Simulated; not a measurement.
All-electron atom: Ru III in [Kr] 4d6.

Method: scalar-relativistic Kohn-Sham, exchange-only B88, spin-polarised, spherical densities, point nucleus; open shells are filled with parallel spins first (spin-orbit coupling, left out, can overturn this in heavy ions); computed with a radial shooting solver on a logarithmic mesh with Libxc functionals.

Energy parts (Ry):
total: -9056.72832
kinetic: 9369.81555
electron-nucleus: -21793.47511
Hartree: 3629.61913
exchange: -262.68788

Orbitals (lengths in bohr, moments of r in powers of bohr; <r^-3> diverges for s and p1/2; r(90%) holds 90 % of the orbital's charge):
| orbital | occ. | eigenvalue (Ry) | <1/r> | <r^-3> | <r^4> | r(90%) |
|---|---|---|---|---|---|---|
| 1s down | 1 | -1614.073 | 45.88 | - | 5.907e-06 | 0.0599 |
| 1s up | 1 | -1614.072 | 45.88 | - | 5.907e-06 | 0.0599 |
| 2s up | 1 | -233.2810 | 10.37 | - | 0.001076 | 0.225 |
| 2s down | 1 | -233.2380 | 10.37 | - | 0.001076 | 0.225 |
| 2p up | 3 | -209.0930 | 10.06 | 3001 | 0.0007705 | 0.207 |
| 2p down | 3 | -209.0607 | 10.06 | 3002 | 0.0007702 | 0.207 |
| 3s up | 1 | -42.21047 | 3.594 | - | 0.05323 | 0.594 |
| 3s down | 1 | -42.18691 | 3.594 | - | 0.05313 | 0.594 |
| 3p up | 3 | -34.26707 | 3.422 | 515.0 | 0.05795 | 0.608 |
| 3p down | 3 | -34.24032 | 3.422 | 514.8 | 0.05779 | 0.608 |
| 3d up | 5 | -21.48386 | 3.194 | 69.39 | 0.05980 | 0.612 |
| 3d down | 5 | -21.44293 | 3.195 | 69.38 | 0.05945 | 0.611 |
| 4s up | 1 | -7.09407 | 1.346 | - | 2.075 | 1.48 |
| 4s down | 1 | -6.86983 | 1.355 | - | 2.041 | 1.47 |
| 4p up | 3 | -4.88867 | 1.201 | 79.11 | 3.285 | 1.66 |
| 4p down | 3 | -4.64862 | 1.210 | 80.59 | 3.254 | 1.66 |
| 4d up | 5 | -1.79193 | 0.8719 | 6.073 | 14.48 | 2.40 |
| 4d down | 1 | -1.54503 | 0.8636 | 6.018 | 16.86 | 2.48 |

The highest occupied level is 4d down at -21.021 eV. Summed over all electrons, <r^2> = 31.24 bohr^2, which gives a Langevin (diamagnetic) susceptibility term of -24.7 x 10^-6 cm^3/mol. Spin moment in Bohr magnetons: 4. For comparison, the ionisation energy in NIST's Atomic Spectra Database is 28.470 eV (semi-empirical). In exact Kohn-Sham theory the highest level is minus the ionisation energy, but local and semilocal functionals leave it too shallow, through self-interaction and a potential that decays too fast; potentials with the right tail come closer.

Cost: the calculation behind this took 0.19 s (wall time) on one thread (processor not recorded).
